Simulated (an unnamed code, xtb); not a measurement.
## CH8ClPSi2: 6 structures ranked

6 gas-phase structures of CH8ClPSi2, from a drawn sample of its isomers (lower ones may exist). Each was relaxed with GFN2-xTB; where two conformers were screened, the lower at r2SCAN-D4/def2-SVP is listed:

A. `C[Si@H](Cl)[SiH2]P`, a singlet
B. `C[Si@H](P)[SiH2]Cl`, a singlet
C. `C[SiH2][Si@H](P)Cl`, a singlet
D. `C[Si@@H](Cl)P[SiH3]`, a singlet
E. `C[Si@]([SiH3])(P)Cl`, a singlet
F. `[SiH3]C[Si@H](P)Cl`, a singlet

Question: Make a reasoned guess at their ranking by r2SCAN-D4/def2-SVP single-point energy.

Answer: Calculated order at r2SCAN-D4/def2-SVP: D (0.0), E (5.1), A (6.1), F (6.7), C (7.7), B (8.3) kcal/mol. Less than 1 kcal/mol parts A and F; F and C; C and B, so the order within those pairs means little.

Energies above the lowest of each column, in kcal/mol; the last columns are at B3LYP-D3(BJ)/def2-SVP geometries and were run for some of them only (a dash: not run or not comparable):

```csv
structure,GFN2-xTB,HF/STO-3G,r2SCAN-D4/def2-SVP,B3LYP-D3(BJ)/def2-SVP,CCSD(T)/def2-SVP + ΔMP2/def2-TZVPP
D,0.0,0.0,0.0,0.0,0.0
E,13.0,0.5,5.1,4.5,6.1
A,11.3,0.7,6.1,4.9,6.9
F,8.3,5.4,6.7,5.7,5.8
C,12.2,1.7,7.7,6.5,–
B,11.1,2.8,8.3,–,–
```

Every level run on D puts it lowest or level with the lowest. CCSD(T)/def2-SVP + ΔMP2/def2-TZVPP orders those it was run on as D (0.0), F (5.8), E (6.1), A (6.9) kcal/mol. Less than 1 kcal/mol parts F and E; E and A, so the order within those pairs means little. Some further structures that were screened fall inside this span and aren't listed. Flexible structures stand in one conformer each, not always the lowest. Frequencies (GFN2-xTB) were run for A, D, E, F alone. ΔMP2 is the change of the MP2 energy from the smaller to the larger basis.

Over these structures GFN2-xTB departs from r2SCAN-D4/def2-SVP by 2.2 kcal/mol on average once a common shift is removed. The r2SCAN-D4/def2-SVP energy: about 3.1 s on a shared host (unnamed code, xtb 6.7.1).

Hardware for the timed runs behind this: 2 threads of Intel Xeon at 2.7 GHz. The machines were shared with other jobs.
